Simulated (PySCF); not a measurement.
# A single-point calculation

[WO3(CN)]2− (doublet). PySCF 2.14.0, UKS PBE, W x2c-SVPall, O x2c-SVPall, C x2c-SVPall, N x2c-SVPall; spin-free X2C-1e, Gaussian nucleus; density fitting; C-PCM eps 78.36 (cavity of 1.2 × van der Waals radii, 2.4 Å on f atoms and on d metals without a tabulated radius); no spin-orbit coupling. Purpose: basis and core treatment x2c-SVP.

```python
mol = gto.M(atom='''
W      0.19854    -0.00906     0.19853
O      1.34942     0.77295     1.34947
O     -1.07632    -0.85030     1.15391
O      1.15398    -0.85036    -1.07632
C     -1.14714     0.98889    -1.14715
N     -1.81740     1.71283    -1.81738''',
    basis={'W': 'x2c-SVPall', 'O': 'x2c-SVPall', 'C': 'x2c-SVPall', 'N': 'x2c-SVPall'},
    nucmod='G',
    charge=-2, spin=1)
mf = dft.UKS(mol, xc='PBE')
mf.grids.atom_grid = (99, 590)
mf = mf.density_fit()  # fitting sets: W AutoAux, O AutoAux, C AutoAux, N AutoAux
mf = mf.sfx2c1e()
mf = mf.PCM(); mf.with_solvent.method = 'C-PCM'  # radii 1.2 x van der Waals (1.2 x 2.0 A for f atoms and untabulated d metals)
mf.with_solvent.eps = 78.36
mf.conv_tol = 1e-08; mf.max_cycle = 55
mf.kernel(dm0)  # dm0: free metal ions and neutral atoms
mf.nuc_grad_method().kernel()
```

Run from Python with OMP_NUM_THREADS=4; the lines above give its settings. Where DIIS fails, smearing, a level shift and second-order steps follow.
It took 35 s on 4 threads of Arm Neoverse V1, with other jobs on the host.

(1) Where do the frontier levels lie, over both spins?

(2) What are the Mulliken charges and spins?

(3) What forces act on the atoms (eV/Å)?

Open shells may have lower solutions than the one found.

Answers

(1) HOMO -2.16 eV, LUMO -1.42 eV. 

(2) 
| atom | charge (e) | spin (e) |
| --- | --- | --- |
| W1 | 0.049 | 0.649 |
| O2 | -0.511 | 0.073 |
| O3 | -0.490 | 0.049 |
| O4 | -0.490 | 0.049 |
| C5 | -0.188 | 0.019 |
| N6 | -0.372 | 0.161 |

(3) 
```
W    0.13 -0.23  0.12
O   -0.48 -0.31 -0.48
O    0.54  0.36 -0.46
O   -0.46  0.36  0.54
C    0.20 -0.02  0.20
N    0.07 -0.15  0.07
```
Forces carry noise of the integration grid, about 0.01 to 0.03 eV/Å.
